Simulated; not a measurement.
The numbers below are computed, except where a source is named.
Ionisation ladder of arsenic, from As I to As XXII. Each ion is in the ground configuration listed by NIST, and IE = E(next ion) - E(this ion). Code: a radial shooting solver on a logarithmic mesh with Libxc functionals. Model: scalar-relativistic Kohn-Sham, BLYP, spin-polarised, spherical densities, finite nucleus; open shells are filled with parallel spins first; Fermi nuclear charge, rms radius 4.0968 fm.

As I: configuration [Ar] 3d10 4s2 4p3; IE, Delta-SCF (eV) 9.602; -e(HOMO) (eV) 5.600; HOMO 4p up; IE, NIST (eV) 9.789; kind exp.; error (eV) -0.186
As II: configuration [Ar] 3d10 4s2 4p2; IE, Delta-SCF (eV) 18.377; -e(HOMO) (eV) 13.818; HOMO 4p up; IE, NIST (eV) 18.589; kind exp.; error (eV) -0.212
As III: configuration [Ar] 3d10 4s2 4p1; IE, Delta-SCF (eV) 28.002; -e(HOMO) (eV) 23.083; HOMO 4p up; IE, NIST (eV) 28.35; kind exp.; error (eV) -0.347
As IV: configuration [Ar] 3d10 4s2; IE, Delta-SCF (eV) 50.457; -e(HOMO) (eV) 44.543; HOMO 4s; IE, NIST (eV) 50.2; kind exp.; error (eV) +0.307
As V: configuration [Ar] 3d10 4s1; IE, Delta-SCF (eV) 64.231; -e(HOMO) (eV) 57.931; HOMO 4s up; IE, NIST (eV) 62.8; kind exp.; error (eV) +1.461
As VI: configuration [Ar] 3d10; IE, Delta-SCF (eV) 121.16; -e(HOMO) (eV) 107.16; HOMO 3d; IE, NIST (eV) 121.2; kind exp.; error (eV) 0.0
As VII: configuration [Ar] 3d9; IE, Delta-SCF (eV) 150.50; -e(HOMO) (eV) 135.52; HOMO 3d down; IE, NIST (eV) 147; kind theory; error (eV) +3.5
As VIII: configuration [Ar] 3d8; IE, Delta-SCF (eV) 181.70; -e(HOMO) (eV) 165.82; HOMO 3d down; IE, NIST (eV) 180; kind theory; error (eV) +1.7
As IX: configuration [Ar] 3d7; IE, Delta-SCF (eV) 214.61; -e(HOMO) (eV) 197.90; HOMO 3d down; IE, NIST (eV) 213; kind theory; error (eV) +1.6
As X: configuration [Ar] 3d6; IE, Delta-SCF (eV) 249.11; -e(HOMO) (eV) 231.64; HOMO 3d down; IE, NIST (eV) 247; kind theory; error (eV) +2.1
As XI: configuration [Ar] 3d5; IE, Delta-SCF (eV) 296.09; -e(HOMO) (eV) 277.09; HOMO 3d up; IE, NIST (eV) 296; kind theory; error (eV) +0.1
As XII: configuration [Ar] 3d4; IE, Delta-SCF (eV) 335.18; -e(HOMO) (eV) 315.42; HOMO 3d up; IE, NIST (eV) 333; kind theory; error (eV) +2.2
As XIII: configuration [Ar] 3d3; IE, Delta-SCF (eV) 375.76; -e(HOMO) (eV) 355.28; HOMO 3d up; IE, NIST (eV) 375; kind theory; error (eV) +0.8
As XIV: configuration [Ar] 3d2; IE, Delta-SCF (eV) 417.75; -e(HOMO) (eV) 396.58; HOMO 3d up; IE, NIST (eV) 418; kind theory; error (eV) -0.3
As XV: configuration [Ar] 3d1; IE, Delta-SCF (eV) 461.03; -e(HOMO) (eV) 439.24; HOMO 3d up; IE, NIST (eV) 460; kind theory; error (eV) +1.0
As XVI: configuration [Ar]; IE, Delta-SCF (eV) 590.16; -e(HOMO) (eV) 569.79; HOMO 3p; IE, NIST (eV) 588; kind semi-emp.; error (eV) +2.6
As XVII: configuration [Ne] 3s2 3p5; IE, Delta-SCF (eV) 631.30; -e(HOMO) (eV) 610.83; HOMO 3p down; IE, NIST (eV) 629; kind semi-emp.; error (eV) +2.5
As XVIII: configuration [Ne] 3s2 3p4; IE, Delta-SCF (eV) 672.47; -e(HOMO) (eV) 652.03; HOMO 3p down; IE, NIST (eV) 673; kind semi-emp.; error (eV) -0.4
As XIX: configuration [Ne] 3s2 3p3; IE, Delta-SCF (eV) 727.59; -e(HOMO) (eV) 705.73; HOMO 3p up; IE, NIST (eV) 729; kind semi-emp.; error (eV) -1.3
As XX: configuration [Ne] 3s2 3p2; IE, Delta-SCF (eV) 771.67; -e(HOMO) (eV) 749.74; HOMO 3p up; IE, NIST (eV) 774; kind semi-emp.; error (eV) -2.3
As XXI: configuration [Ne] 3s2 3p1; IE, Delta-SCF (eV) 815.45; -e(HOMO) (eV) 793.80; HOMO 3p up; IE, NIST (eV) 814; kind semi-emp.; error (eV) +1.4
As XXII: configuration [Ne] 3s2; IE, Delta-SCF (eV) 911.38; -e(HOMO) (eV) 891.81; HOMO 3s; IE, NIST (eV) 912; kind semi-emp.; error (eV) -0.3

Reference values: NIST Atomic Spectra Database (exp. = measured, semi-emp. = semi-empirical, theory = theoretical value adopted there). Errors are taken from the NIST values before rounding. The ionisation energy per charge of the ion left behind rises most, in proportion, at As VI ([Ar] 3d10), from 12.846 to 20.193 eV. Against the entries that are not theoretical the mean signed error is -0.1 % and the largest +2.3 %. Open shells are spherical and high-spin; term and fine-structure splittings are not resolved.

Time and hardware: 23 timed runs behind this took 0.08 to 0.19 s of wall time each (median 0.13 s), on one thread (processor not recorded).
